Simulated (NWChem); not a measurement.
```
         SMILES  formula  geometry optimised at
-  ------------  -------  ---------------------
A      BrB(Br)O   BHOBr2          PBE0/def2-SVP
B     I/C=C\C#N   C3H2IN    PBE-D3(BJ)/def2-SVP
C   [F][Ba][Cl]    BaClF          PBE0/def2-SVP
D  [OH][Sr][SH]   SrH2SO          PBE0/def2-SVP
```

Rank by lowest singlet excitation energy, lowest first, as NWChem gives it at B3LYP/def2-SVP, TDA; def2 core potentials past Kr. Flexible species stand in one conformer each, which need not be the lowest.

D (2.74 eV), C (3.98 eV), B (4.53 eV), A (6.00 eV)
